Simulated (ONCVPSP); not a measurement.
**Po (Z = 84): ONCV pseudisation with PBE, scalar-relativistic reference atom.**

```
Element                 : polonium (Po)
Generator               : ONCVPSP 4.0.1
Type                    : optimised norm-conserving Vanderbilt (ONCV)
Functional              : PBE
Relativity              : scalar-relativistic
Frozen core             : [Kr] 4d10 4f14
Valence charge          : 24
Reference configuration : 5s2 5p6 5d10 6s2 6p3 (charge +1)
Partial waves           : 5s+6s: rc 1.05 bohr, ncon 3, nbas 6, qcut 12.2 1/bohr, 2 projectors; 5p+6p: rc 1.70 bohr, ncon 4, nbas 7, qcut 6.3 1/bohr, 2 projectors; 5d: rc 1.60 bohr, ncon 3, nbas 8, qcut 9 1/bohr, 3 projectors, debl 3.8 Ha
Local potential         : polynomial inside 0.85 bohr (lpopt 1, dvloc0 0 Ha)
Core correction         : none
```

Q: Is a potential produced?

A: No. ONCVPSP 4.0.1 stopped with "ERROR pspot: first pseudo wave function has node, program will stop": the optimised pseudo-wave of the first projector has a node, so the radial equation cannot be inverted for a potential. It happened in the s channel.

The ONCVPSP run behind this lasted 0.21 s of wall time on one thread (processor not recorded).
